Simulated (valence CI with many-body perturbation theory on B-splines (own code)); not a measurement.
## Missing levels of Th L

Computed by valence CI with perturbative core correlation (CI+MBPT): five valence electrons over a frozen Dirac-Fock core [Kr], a basis of 7 s, 7 p, 8 d, 6 f, 4 g, 1 h functions for each j, with the one-electron correlation potential Σ1 (screened to all orders), the two-electron term Σ2, the three-electron term Σ3, Breit, model QED; selected single and double excitations, second order for the rest (own B-spline code, finite nucleus).

The last digits are not significant, and no measured levels were compared; by estimate large intervals hold to a few tenths of a per cent, small ones and those within an open d or f shell to about a per cent. The list stops below the first excitations out of the core. Only levels of the ground parity were solved; by the run's estimate the other parity begins above the list, which can be wrong where configurations are misplaced.

```tsv
Level	E (cm⁻¹)
(4d3/2^4 4d5/2) J=5/2	0
(4d3/2^3 4d5/2^2) J=5/2 [a]	?
(4d3/2^3 4d5/2^2) J=7/2 [a]	402920
(4d3/2^3 4d5/2^2) J=3/2 [a]	409810
(4d3/2^3 4d5/2^2) J=11/2	412980
(4d3/2^3 4d5/2^2) J=9/2	432910
(4d3/2^3 4d5/2^2) J=5/2 [b]	447970
(4d3/2^3 4d5/2^2) J=1/2	?
(4d3/2^3 4d5/2^2) J=7/2 [b]	?
(4d3/2^3 4d5/2^2) J=3/2 [b]	?
(4d3/2^2 4d5/2^3) J=5/2 [a]	752880
(4d3/2^2 4d5/2^3) J=7/2 [a]	790560
(4d3/2^2 4d5/2^3) J=11/2	796550
(4d3/2^2 4d5/2^3) J=9/2 [a]	?
(4d3/2^2 4d5/2^3) J=1/2 [a]	818610
(4d3/2^2 4d5/2^3) J=13/2	821250
(4d3/2^2 4d5/2^3) J=3/2 [a]	827260
(4d3/2^2 4d5/2^3) J=5/2 [b]	830550
(4d3/2^2 4d5/2^3) J=9/2 [b]	855930
(4d3/2^2 4d5/2^3) J=7/2 [b]	?
```

Levels are named by their leading jj configuration (3d3/2^4 stands for four electrons in 3d with j = 3/2), which in mixed levels can hold well under half, so a name can repeat and another be missing. Letters in brackets count levels of one name in rising energy.

Problem. The levels stand in rising order. What does the calculation give for the missing energies?

Solution. (4d3/2^3 4d5/2^2) J=5/2 [a] 355260; (4d3/2^3 4d5/2^2) J=1/2 464390; (4d3/2^3 4d5/2^2) J=7/2 [b] 464700; (4d3/2^3 4d5/2^2) J=3/2 [b] 538880; (4d3/2^2 4d5/2^3) J=9/2 [a] 802620; (4d3/2^2 4d5/2^3) J=7/2 [b] 864240.

The run behind this took 4 min of wall time on one thread of Arm Neoverse V1. The host was shared, so the time is rough.
